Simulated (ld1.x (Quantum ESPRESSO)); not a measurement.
## Building the ultrasoft potential for uranium (PBE, scalar-relativistic).

The input file (ld1.x (Quantum ESPRESSO) 7.5):

```
&input
   title='U', zed=92., rel=1, dft='PBE', iswitch=3,
   config='[Rn] 5f2.5 6d1.5 7s2 7p0',
   nld=4, rlderiv=4.00, eminld=-4.0, emaxld=5.0, deld=0.02
 /
 &inputp
   pseudotype=3, tm=.true., lloc=-2, rcloc=1.40,
   nlcc=.false.,
   file_pseudopw='U.UPF', file_wfcaegen='ae.wfc', file_wfcncgen='nc.wfc', file_beta='beta', file_chi='chi', file_wfcusgen='us.wfc'
 /
8
7S  1  0   2.00   0.00  3.30  3.55  0.0
7S  1  0   0.00   1.15  3.30  3.55  0.0
6P  2  1   6.00   0.00  2.50  3.30  0.0
7P  3  1   0.00   0.00  2.50  3.30  0.0
6D  3  2   1.50   0.00  2.65  3.70  0.0
6D  3  2   0.00   0.20  2.65  3.70  0.0
5F  4  3   2.50   0.00  0.80  1.10  0.0
5F  4  3   0.00   0.65  0.80  1.10  0.0
 &test
   configts(1)='5f2.5 6p6 6d1.5 7s2 7p0'
 /
```

Command:

```bash
ld1.x < U.in > U.out
```

Resulting log (shortened: banner, matrices, multipoles, cross overlaps and the repeated all-electron block are left out):

```
[... start of the log left out ...]

      Wfc   5F  rcut= 0.801  Using Troullier-Martins method
      Wfc-us  5F rcutus= 1.109  Estimated cut-off energy=   124.35 Ry

      Wfc   5F  rcut= 0.801  Using Troullier-Martins method
      Wfc-us  5F rcutus= 1.109  Estimated cut-off energy=   126.47 Ry

       Warning: n=1, l=0 expected 0 nodes, found 1
       Setting wfc to zero for this iteration
       (This warning will only be printed once per wavefunction)

       Zero norm: self consistency problem; state:  4 (l=  0, j=0.0)

     ------------------- End of pseudopotential generation -------------------

     Computing logarithmic derivative in   3.99275

       Warning: n=2, l=1 expected 0 nodes, found 1
       Setting wfc to zero for this iteration
       (This warning will only be printed once per wavefunction)

       Zero norm: self consistency problem; state:  2 (l=  1, j=0.0)

       Warning: n=3, l=2 expected 0 nodes, found 1
       Setting wfc to zero for this iteration
       (This warning will only be printed once per wavefunction)

       Zero norm: self consistency problem; state:  3 (l=  2, j=0.0)
       Zero norm: self consistency problem; state:  4 (l=  0, j=0.0)

 %%%%%%%%%%%%%%%%%%%%%%%%%%%%%%%%%%%%%%%%%%%%%%%%%%%%%%%%%%%%%%%%%%%%%%%%%%%%%%
     Error in routine chargeps (1):
     negative rho
 %%%%%%%%%%%%%%%%%%%%%%%%%%%%%%%%%%%%%%%%%%%%%%%%%%%%%%%%%%%%%%%%%%%%%%%%%%%%%%

     stopping ...
```

The run stopped because the pseudo-density turned negative during the self-consistent test, most likely because a state had been found with a wrong node count and its wave set to zero before.

The run took about 1.6 s on one core of a shared server CPU.
